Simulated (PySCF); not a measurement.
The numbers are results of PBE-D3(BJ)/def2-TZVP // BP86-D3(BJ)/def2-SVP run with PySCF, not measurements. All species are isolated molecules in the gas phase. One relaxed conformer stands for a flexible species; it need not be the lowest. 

Reference species: [Zr(F)4(H2O)] (neutral, multiplicity 1).

The HOMO is -9.07 eV.

Changed species: [Zr(F)4(CH3OH)] (adduct with CH3OH; the reference has adduct with H2O).

Problem. Give the shifts of the HOMO.

Solution. the HOMO rises by 0.84 eV, to -8.23 eV.
